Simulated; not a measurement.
Values are calculated unless marked as measured or tabulated.
Q: Code: a radial shooting solver on a logarithmic mesh with Libxc functionals. Model: scalar-relativistic Kohn-Sham, exchange-only LDA, spin-polarised, spherical densities, finite nucleus; open shells are filled with parallel spins first (spin-orbit coupling, left out, can overturn this in heavy ions); Fermi nuclear charge, rms radius of each element as measured or else 0.836 A^(1/3) + 0.57 fm. Response by self-consistent Sternheimer equations with the Hartree and adiabatic exchange-only LDA kernel, the relativistic mass of each level held fixed and spin-orbit coupling left out. For heavy and open-shell atoms this level of theory can miss by tens of per cent. Estimate the static dipole polarisabilities of Ac ([Rn] 6d1 7s2) and O2+ ([He] 2s2 2p2) and the C6 coefficients of the three pairs.

A: alpha = 210.5 and 1.795 bohr^3; C6 = 3900 (Ac-Ac), 68.54 (Ac-O2+), 2.416 (O2+-O2+) hartree bohr^6.

Of two timed runs behind this, the shorter took 0.42 s of wall time and the longer 4.2 s, on one thread (processor not recorded).
